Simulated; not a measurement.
**H3NSiSn: structure from calculated spectroscopic constants**

These gas-phase data were calculated for one isomer of H3NSiSn at PBE0-D3(BJ)/def2-SVP (harmonic, unscaled wavenumbers; equilibrium rotational constants with average atomic masses):

```
rotational constants            : 85.97, 1.461, 1.461 GHz
all wavenumbers above 1500 cm⁻¹ : 2199, 2187, 2187
dipole moment                   : 3.69 D (PBE0/def2-TZVPD)
```

Candidates:

(1) `[SiH3][N]=[Sn]`, a singlet
(2) `[NH]1[SiH2][Sn]1`, a singlet

Task: Which structure fits?

Result: Candidate (1). No mode falls between 3250 and 3800 cm⁻¹, where the N–H stretch of (2) would stand.

The same quantities for all candidates:

|  | rotational constants (GHz) | wavenumbers above 1500 cm⁻¹ | dipole (D) | E above the lowest, PBE0-D3(BJ)/def2-SVP (kcal/mol) |
| --- | --- | --- | --- | --- |
| (1) | 85.97, 1.461, 1.461 | 2199, 2187, 2187 | 3.69 | 4.4 |
| (2) | 16.42, 2.704, 2.386 | 3622, 2189, 2183 | 1.58 | 0.0 |

Harmonic stretches to hydrogen usually lie a few per cent above observed fundamentals. Atoms past krypton carry core potentials. Programs: an electronic-structure code.

Cost: 6 timed runs behind this (inputs of 6 atoms) took 3.9 to 40 s of wall time each (median 8.7 s), on 2 threads of Arm Neoverse V1. Launch command: `dft run input.yaml --threads 2 --pin off --max-ram 4350MiB --events-out events.jsonl --progress --plain --runs-dir runs`. The hosts were shared, so the times are rough. The program was a development build.
